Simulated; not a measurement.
## Molecular dynamics of C₂H₈BFO₂

Input:

```yaml
crystal:
  periodic: [false, false, false]
  atoms:
    - { symbol: B, position_ang: [-0.1187, 0.8397, -0.8215] }
    - { symbol: C, position_ang: [0.6471, -0.0992, 0.5884] }
    - { symbol: C, position_ang: [0.0328, -1.4191, 1.0672] }
    - { symbol: O, position_ang: [-0.5131, 0.1015, -1.8995] }
    - { symbol: O, position_ang: [0.5776, 2.0005, -0.9731] }
    - { symbol: H, position_ang: [-0.5472, 0.6162, 0.4994] }
    - { symbol: F, position_ang: [-1.5159, 1.1853, 0.0612] }
    - { symbol: H, position_ang: [0.9908, 0.5064, 1.4305] }
    - { symbol: H, position_ang: [1.5436, -0.3186, 0.0065] }
    - { symbol: H, position_ang: [0.7698, -2.0162, 1.6038] }
    - { symbol: H, position_ang: [-0.3203, -2.0119, 0.2248] }
    - { symbol: H, position_ang: [-0.808, -1.2501, 1.7381] }
    - { symbol: H, position_ang: [-1.1344, -0.6054, -1.7398] }
    - { symbol: H, position_ang: [0.396, 2.4708, -1.7858] }
magnetization:
  spin_polarized: true
basis:
  gaussian: { orbitals: STO-3G }
hamiltonian:
  xc: r2scan
  dispersion: d4
md:
  timestep: 0.5
  n_steps: 150
  ensemble: nve
  temperature: 600.0
  initial_velocities: maxwell_boltzmann
  seed: 355577
```

Launched with:

```bash
$ dft run input.yaml --threads 1 --pin off --max-ram 2048MiB --backend cpu --events-out ev --progress --plain --runs-dir out
```

It starts from a rough guess of a transition structure, not a stationary point.

Output, in part (warnings, step lines):

```
md step     0: t =     0.00 fs  T =   600.0 K  F+E_penalty+E_count = -9557.34754020 eV  E_kin = 0.930672 eV  conserved = -9556.41686821 eV  (26 SCF iters)
[... lines left out ...]
Error: SIGTERM received: run cancelled behind 843 evaluations of the mean field
```

The steps, from the saved trajectory:

| time (fs) | T (K) | potential energy less start (eV) | conserved less start (meV/atom) |
| --- | --- | --- | --- |
| 0 | 600 | 0.000 | 0.00 |
| 1.5 | 699 | -0.158 | -0.31 |
| 3 | 634 | -0.051 | 0.10 |
| 4.5 | 749 | -0.231 | 0.04 |
| 6 | 965 | -0.572 | -0.49 |
| 7.5 | 837 | -0.366 | 0.10 |
| 9 | 887 | -0.447 | -0.11 |
| 10.5 | 971 | -0.583 | -0.46 |
| 12 | 744 | -0.222 | 0.14 |
| 13.5 | 788 | -0.289 | 0.16 |
| 15 | 1110 | -0.798 | -0.52 |
| 16.5 | 1084 | -0.751 | -0.08 |
| 18 | 1118 | -0.804 | -0.05 |
| 19.5 | 1260 | -1.031 | -0.52 |
| 21 | 1036 | -0.676 | -0.01 |
| 22.5 | 915 | -0.487 | 0.14 |
| 24 | 1055 | -0.710 | -0.36 |
| 25.5 | 1032 | -0.671 | 0.00 |
| 27 | 1165 | -0.879 | -0.16 |
| 28.5 | 1323 | -1.128 | -0.49 |
| 30 | 1150 | -0.854 | -0.05 |
| 31.5 | 1061 | -0.716 | -0.07 |
| 33 | 1046 | -0.699 | -0.45 |
| 34.5 | 825 | -0.347 | 0.21 |
| 36 | 952 | -0.549 | -0.25 |
| 37.5 | 1075 | -0.744 | -0.45 |
| 39 | 916 | -0.489 | 0.10 |
| 40.5 | 982 | -0.594 | -0.10 |
| 42 | 1055 | -0.714 | -0.60 |
| 43.5 | 786 | -0.284 | 0.34 |
| 45 | 910 | -0.486 | -0.34 |
| 46.5 | 958 | -0.561 | -0.36 |
| 48 | 772 | -0.265 | 0.12 |
| 49.5 | 835 | -0.366 | -0.09 |
| 51 | 900 | -0.474 | -0.59 |
| 52.5 | 648 | -0.071 | 0.30 |

The run was cut off at its time limit. The conserved energy stayed within 0.63 meV per atom of its start (net change 0.22 meV per atom), so the integration is sound. The kinetic energy rose, since the run started high on the potential surface and went downhill. It ends in pieces (C2H7BO2 + FH), so much of that is their flight and rotation, not heat. The run was cut off by its time limit. A run of 0.053 ps of so small a system gives no equilibrium averages. Limits of this set-up: minimal basis.

The planned step would form B1–F7, C2–H6 and break B1–C2, H6–F7. These pairs go: B1–F7 1.69 → 2.53 Å, C2–H6 1.40 → 3.31 Å, B1–C2 1.86 → 1.72 Å, H6–F7 1.21 → 0.93 Å. In the last frame they stand as before the step (other bonds may differ from the relaxed reactants and products). Also parted: B1–H6 1.41 → 2.64 Å. It ends as C2H7BO2 + FH. Pairs count as bonded within 1.25 times the sum of covalent radii (0.12 Å more for H–H).

Last frame:

```xyz
14
Properties=species:S:1:pos:R:3
B 0.344 0.651 -0.839
C 1.006 -0.125 0.551
C -0.104 -1.246 0.795
O -0.601 0.096 -1.733
O 0.725 2.074 -1.056
H -1.601 1.906 0.421
F -1.910 1.054 0.231
H 0.944 0.662 1.345
H 2.110 -0.292 0.479
H -0.019 -1.558 1.887
H 0.057 -2.205 0.206
H -1.105 -0.803 0.500
H -0.605 -0.856 -1.821
H -0.016 2.205 -1.686
```

The run took 15 min on 1 thread of Arm Neoverse V2, on a shared host, peak memory 0.19 GiB.
